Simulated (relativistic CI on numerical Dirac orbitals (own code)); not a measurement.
**Forbidden lines of Og67+**

Computed by Dirac-Coulomb-Breit CI, orbitals from a KLI potential per configuration, model QED (radiative potential, 1s self-energy scaled to tabulated hydrogen-like ionisation energies up to Z = 110 and extrapolated), unscaled Slater integrals (own radial code, finite nucleus).

Configuration list (outside the closed core [Ar] 3d10): 4s²4p⁶4d¹⁰4f⁵, 4s²4p⁶4d⁹4f⁶, 4s²4p⁶4d¹⁰4f⁴5s, 4s²4p⁵4d¹⁰4f⁶, 4s²4p⁶4d¹⁰4f³5s², 4s²4p⁶4d¹⁰4f⁴5p, 4s²4p⁶4d¹⁰4f³5s5p, 4s4p⁶4d¹⁰4f⁶, 4s²4p⁶4d⁹4f⁴5s², 4s²4p⁶4d¹⁰4f³5s5d, 4s²4p⁶4d¹⁰4f³5p², 4s²4p⁵4d¹⁰4f⁴5s², 4p⁶4d¹⁰4f⁷. Levels of other configurations are missing.

```tsv
λ vac (nm)	Lower	Upper	Type	A (s⁻¹)	log gf
17.152	4s²4p⁶4d¹⁰4f⁵ ⁴G°5/2 [1]	4s²4p⁶4d¹⁰4f⁵ ²D°5/2 [12]	M1	1.48e+05	-5.41
19.622	4s²4p⁶4d¹⁰4f⁵ ⁴F°3/2 [4]	4s²4p⁶4d¹⁰4f⁵ ⁴P°3/2 [31]	M1	6.52e+05	-4.82
19.869	4s²4p⁶4d¹⁰4f⁵ ²L°15/2 [5]	4s²4p⁶4d¹⁰4f⁵ ²K°13/2 [36]	M1	5.88e+04	-5.31
20.187	4s²4p⁶4d¹⁰4f⁵ ²H°9/2 [7]	4s²4p⁶4d¹⁰4f⁵ ⁴I°9/2 [37]	M1	5.13e+05	-4.50
20.328	4s²4p⁶4d¹⁰4f⁵ ²L°15/2 [5]	4s²4p⁶4d¹⁰4f⁵ ⁴K°13/2 [34]	M1	7.74e+05	-4.17
20.409	4s²4p⁶4d¹⁰4f⁵ ⁶H°5/2 [3]	4s²4p⁶4d¹⁰4f⁵ ⁴F°5/2 [25]	M1	1.80e+06	-4.17
20.632	4s²4p⁶4d¹⁰4f⁵ ⁴D°1/2 [6]	4s²4p⁶4d¹⁰4f⁵ ⁴P°3/2 [31]	M1	2.16e+05	-5.26
20.748	4s²4p⁶4d¹⁰4f⁵ ²I°11/2 [8]	4s²4p⁶4d¹⁰4f⁵ ⁴I°9/2 [37]	M1	6.82e+05	-4.36
20.820	4s²4p⁶4d¹⁰4f⁵ ⁴F°3/2 [4]	4s²4p⁶4d¹⁰4f⁵ ⁴F°5/2 [25]	M1	6.10e+05	-4.62
21.179	4s²4p⁶4d¹⁰4f⁵ ⁴G°7/2 [2]	4s²4p⁶4d¹⁰4f⁵ ⁶F°7/2 [19]	M1	8.97e+05	-4.32
21.326	4s²4p⁶4d¹⁰4f⁵ ²I°11/2 [8]	4s²4p⁶4d¹⁰4f⁵ ²K°13/2 [36]	M1	5.53e+05	-4.28
21.477	4s²4p⁶4d¹⁰4f⁵ ⁶H°5/2 [3]	4s²4p⁶4d¹⁰4f⁵ ⁴F°3/2 [20]	M1	2.61e+05	-5.14
21.483	4s²4p⁶4d¹⁰4f⁵ ⁴G°7/2 [2]	4s²4p⁶4d¹⁰4f⁵ ⁶F°5/2 [17]	M1	1.44e+06	-4.22
21.813	4s²4p⁶4d¹⁰4f⁵ ²I°11/2 [8]	4s²4p⁶4d¹⁰4f⁵ ²H°11/2 [35]	M1	5.71e+05	-4.31
21.875	4s²4p⁶4d¹⁰4f⁵ ⁴F°3/2 [4]	4s²4p⁶4d¹⁰4f⁵ ⁶F°1/2 [22]	M1	2.64e+06	-4.42
21.910	4s²4p⁶4d¹⁰4f⁵ ²I°11/2 [8]	4s²4p⁶4d¹⁰4f⁵ ⁴H°9/2 [33]	M1	3.59e+05	-4.59
21.915	4s²4p⁶4d¹⁰4f⁵ ⁶H°5/2 [3]	4s²4p⁶4d¹⁰4f⁵ ⁶F°7/2 [19]	M1	2.32e+06	-3.87
21.933	4s²4p⁶4d¹⁰4f⁵ ⁴F°3/2 [4]	4s²4p⁶4d¹⁰4f⁵ ⁴F°3/2 [20]	M1	9.77e+05	-4.55
22.037	4s²4p⁶4d¹⁰4f⁵ ²H°9/2 [7]	4s²4p⁶4d¹⁰4f⁵ ⁴I°9/2 [27]	M1	8.37e+05	-4.22
22.154	4s²4p⁶4d¹⁰4f⁵ ²H°9/2 [7]	4s²4p⁶4d¹⁰4f⁵ ⁴G°7/2 [26]	M1	1.21e+06	-4.15
22.165	4s²4p⁶4d¹⁰4f⁵ ²K°13/2 [9]	4s²4p⁶4d¹⁰4f⁵ ²H°11/2 [35]	M1	1.08e+05	-5.02
22.210	4s²4p⁶4d¹⁰4f⁵ ²K°13/2 [9]	4s²4p⁶4d¹⁰4f⁵ ⁴K°13/2 [34]	M1	2.65e+05	-4.56
22.241	4s²4p⁶4d¹⁰4f⁵ ⁶H°5/2 [3]	4s²4p⁶4d¹⁰4f⁵ ⁶F°5/2 [17]	M1	1.59e+06	-4.15
22.370	4s²4p⁶4d¹⁰4f⁵ ⁴G°7/2 [2]	4s²4p⁶4d¹⁰4f⁵ ⁶H°9/2 [16]	M1	3.91e+06	-3.53
22.730	4s²4p⁶4d¹⁰4f⁵ ⁴F°3/2 [4]	4s²4p⁶4d¹⁰4f⁵ ⁶F°5/2 [17]	M1	1.32e+06	-4.21
22.775	4s²4p⁶4d¹⁰4f⁵ ²L°15/2 [5]	4s²4p⁶4d¹⁰4f⁵ ⁴M°17/2 [23]	M1	1.45e+06	-3.69
22.796	4s²4p⁶4d¹⁰4f⁵ ⁴G°5/2 [1]	4s²4p⁶4d¹⁰4f⁵ ⁴F°3/2 [4]	M1	1.26e+06	-4.41
22.802	4s²4p⁶4d¹⁰4f⁵ ²K°13/2 [9]	4s²4p⁶4d¹⁰4f⁵ ⁴L°15/2 [30]	M1	9.56e+05	-3.92
23.137	4s²4p⁶4d¹⁰4f⁵ ⁴D°1/2 [6]	4s²4p⁶4d¹⁰4f⁵ ⁶F°1/2 [22]	M1	4.66e+05	-5.13
23.203	4s²4p⁶4d¹⁰4f⁵ ⁴D°1/2 [6]	4s²4p⁶4d¹⁰4f⁵ ⁴F°3/2 [20]	M1	1.68e+06	-4.27
23.311	4s²4p⁶4d¹⁰4f⁵ ⁴G°5/2 [1]	4s²4p⁶4d¹⁰4f⁵ ⁶H°5/2 [3]	M1	2.07e+06	-4.00
23.712	4s²4p⁶4d¹⁰4f⁵ ²L°15/2 [5]	4s²4p⁶4d¹⁰4f⁵ ⁴M°15/2 [18]	M1	1.89e+06	-3.59
23.894	4s²4p⁶4d¹⁰4f⁵ ²G°7/2 [10]	4s²4p⁶4d¹⁰4f⁵ ⁴H°9/2 [33]	M1	7.35e+05	-4.20
24.206	4s²4p⁶4d¹⁰4f⁵ ⁴G°5/2 [1]	4s²4p⁶4d¹⁰4f⁵ ⁴G°7/2 [2]	M1	2.42e+06	-3.77
24.219	4s²4p⁶4d¹⁰4f⁵ ²H°9/2 [7]	4s²4p⁶4d¹⁰4f⁵ ⁶H°11/2 [21]	M1	1.28e+06	-3.87
24.548	4s²4p⁶4d¹⁰4f⁵ ²I°11/2 [8]	4s²4p⁶4d¹⁰4f⁵ ⁴L°13/2 [24]	M1	6.82e+05	-4.06
24.847	4s²4p⁶4d¹⁰4f⁵ ²G°7/2 [10]	4s²4p⁶4d¹⁰4f⁵ ⁴I°9/2 [27]	M1	2.65e+05	-4.61
24.995	4s²4p⁶4d¹⁰4f⁵ ²G°7/2 [10]	4s²4p⁶4d¹⁰4f⁵ ⁴G°7/2 [26]	M1	2.48e+05	-4.73
24.995	4s²4p⁶4d¹⁰4f⁵ ²K°13/2 [9]	4s²4p⁶4d¹⁰4f⁵ ⁴L°13/2 [24]	M1	1.23e+06	-3.79
25.031	4s²4p⁶4d¹⁰4f⁵ ²I°11/2 [8]	4s²4p⁶4d¹⁰4f⁵ ⁶H°11/2 [21]	M1	7.92e+05	-4.05
25.985	4s²4p⁶4d¹⁰4f⁵ ²G°7/2 [10]	4s²4p⁶4d¹⁰4f⁵ ⁴F°5/2 [25]	M1	2.72e+05	-4.78
26.312	4s²4p⁶4d¹⁰4f⁵ ²K°13/2 [9]	4s²4p⁶4d¹⁰4f⁵ ⁴M°15/2 [18]	M1	2.40e+05	-4.40
26.502	4s²4p⁶4d¹⁰4f⁵ ²H°9/2 [7]	4s²4p⁶4d¹⁰4f⁵ ⁶H°9/2 [16]	M1	2.97e+05	-4.50
26.780	4s²4p⁶4d¹⁰4f⁵ ²H°9/2 [11]	4s²4p⁶4d¹⁰4f⁵ ⁴I°9/2 [27]	M1	5.15e+05	-4.26
28.477	4s²4p⁶4d¹⁰4f⁵ ²G°7/2 [10]	4s²4p⁶4d¹⁰4f⁵ ⁶F°7/2 [19]	M1	2.68e+05	-4.58
```

Terms are leading LS components. Brackets give the number of a level in order of energy, since labels repeat. The list gives strong lines, with weight on those to low levels, among the lowest 400 of 9793 levels, so that lines to higher ones, which can be the strongest, are missing. Levels whose partners in the same complex of configurations lie outside the list can be far off, and so can their lines. Rates are taken at the computed energies, electric ones in the length gauge.

At this charge energies of transitions that change n are usually good to better than 1 %, and those within a shell (Δn = 0) to a few per cent.

LS names give the leading component of a level, which can be under half, so a name can repeat, a term be missing and a line seem to break the LS rules.

Cost: the run behind this took 12 s on one thread (processor not recorded).
